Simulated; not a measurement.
Reaction (redistribution): `B[SiH2][SiH](N)F` + `C[SiH](F)S` → `B[SiH](C)S` + `N[SiH](F)[SiH2]F`

Gas-phase electronic energies from the program, PBE0-D4/def2-TZVP geometries. CBS: MP2 limit from def2 TZ/QZ plus the TZ coupled-cluster correction, frozen cores. Functionals use def2-TZVPP. B3LYP here is the variant with VWN-RPA as its local correlation; programs differ in this. Each species was taken in one conformer, which may not be the lowest.

```tsv
level	ΔE (kJ/mol)	difference from CCSD(T)/CBS
PBE-D4	45.2	6.8
r2SCAN-D4	46.7	8.3
B3LYP-D4	38.6	0.2
ωB97X-V	36.8	-1.6
ωB97M-V	40.9	2.5
B2PLYP	38.0	-0.4
PBE	44.5	6.1
B3LYP	37.5	-0.9
HF/def2-TZVPP	27.0	-11.4
MP2/def2-TZVPP	38.7	0.3
SCS-MP2/def2-TZVPP	34.3	-4.1
CCSD/def2-TZVPP	37.1	-1.3
CCSD(T)/def2-TZVPP	39.4	1.0
MP2/def2-QZVPP	38.0	-0.4
HF/CBS(def2)	26.8	-11.6
MP2/CBS(def2)	37.6	-0.8
CCSD(T)/CBS	38.4	0
```

Largest T1 diagnostic among the species: 0.014.

In def2-TZVPP, CCSD(T) changes the Hartree–Fock value by +12.4 kJ/mol (the triples alone add +2.3 kJ/mol) and MP2 changes it by +11.7 kJ/mol.

CCSD(T)/CBS has its own doubt, a few kJ/mol and more with outer-core shells, so smaller differences from it don't rank the levels.

Wall times of runs on species here (9 to 12 atoms): PBE-D4/def2-TZVPP single point (4 runs), 2 to 7 s each; PBE0-D4/def2-TZVP vibrational analysis (3 runs), 81 s to 5.8 min each. They ran on 2 to 4 threads of various Arm Neoverse and Intel Xeon processors (where recorded). Some hosts were shared, so the times are rough. The program was a development build.
